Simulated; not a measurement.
One start relaxed at several levels (unnamed code in def2-TZVP; PBE unrestricted, r2SCAN unrestricted, B3LYP (VWN5) unrestricted, PBE0 unrestricted): VN, multiplicity 1.

```xyz
2

V     -0.0174    -0.0243    -1.1094
N      0.0174     0.0243     1.1094
```
Charge 0, spin multiplicity 1.

Bonds are judged by distance (1.2 times the sum of covalent radii, 1.32 for bridging hydrogen, 1.5 where pieces are held stiffly; atoms across a flat four-ring of two O, N, S or halogen bridges, and doubly bridged s-block atoms, are not joined).

The multiplicity alone is fixed; the levels may sit in different spatial states. CCSD(T) was run as well and is left out as doubtful (T1 = 0.124).

| level | first stationary point | lowering from it (kcal/mol) | final structure | point group | N–V bonds (Å) | lowest mode (cm⁻¹) | rough cost (core-s, shared machine) |
|---|---|---|---|---|---|---|---|
| PBE | minimum | 0.0 | same bonds | C∞v | 1.542 | 1136 | 80 |
| r2SCAN | minimum | 0.0 | same bonds | C∞v | 1.532 | 1162 | 200 |
| B3LYP (VWN5) | minimum | 0.0 | same bonds | C∞v | 1.526 | 1177 | 90 |
| PBE0 | minimum | 0.0 | same bonds | C∞v | 1.511 | 1213 | 100 |

PBE: At this level the state lies 8.23 kcal/mol above the end found at multiplicity 3.
PBE: With <S²> = 1.01, this M_S = 0 solution mixes singlet and triplet and is not a pure singlet.
r2SCAN: At this level the state lies 10.0 kcal/mol above the end found at multiplicity 3.
r2SCAN, B3LYP (VWN5), PBE0: With <S²> = 1.02, this M_S = 0 solution mixes singlet and triplet and is not a pure singlet.
B3LYP (VWN5): At this level the state lies 6.03 kcal/mol above the end found at multiplicity 3.
PBE0: At this level the state lies 7.99 kcal/mol above the end found at multiplicity 3.
